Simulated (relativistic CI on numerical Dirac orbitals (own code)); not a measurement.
**Og⁸⁺: q coefficients and field-shift factors**

Computed by Dirac-Coulomb-Breit CI, KLI orbitals optimised for each configuration, derivatives by finite differences, unscaled Slater integrals, QED left out (own radial code, finite nucleus).

Configurations in the expansion (outside the closed core [Rn] 5f14): 6d⁹7s, 6d⁸7s², 6d¹⁰, 6d⁹7p, 6d⁹7d, 6d⁸7s6f, 6d⁸7s7p, 6d⁷7s²7p. Levels of other configurations are missing.

With x = (α/α₀)² − 1 an excitation energy changes as ω = ω₀ + qx; K = 2q/ω₀ is the relative enhancement. Terms are leading LS components, so labels can repeat. The field-shift factor is F = δν/δ⟨r²⟩ for the transition from the lowest level.

Lowest level 6d¹⁰ ¹S0.

```csv
Level,ω₀ (cm⁻¹),q (cm⁻¹),K,F (GHz/fm²)
6d⁹7s ³D3,91607,-452300,-9.87,4270
6d⁹7s ³D2,100249,-446900,-8.92,4230
6d⁹7s ³D1,148787,-407800,-5.48,4400
6d⁹7s ¹D2,154216,-420100,-5.45,4480
6d⁸7s² ³F4,196564,-908100,-9.24,8590
6d⁸7s² ¹D2,209792,-885800,-8.44,8380
6d⁹7p ³P°2,216347,-413600,-3.82,1420
6d⁹7p ³F°3,220306,-403900,-3.67,1370
6d⁸7s² ³P0,230946,-902000,-7.81,8560
6d⁸7s² ³F3,250353,-865800,-6.92,8730
6d⁸7s² ³P2,262027,-863100,-6.59,8710
6d⁸7s² ³P1,266963,-866200,-6.49,8730
6d⁸7s² ¹G4,269671,-867200,-6.43,8730
```

At this charge configurations can still be misplaced by up to about 7 % of their energy. Levels and lines within the n = 5 or 6 shells can be off by up to 10 % or somewhat more, and those that change n by about 2 %, since core polarisation is missing.
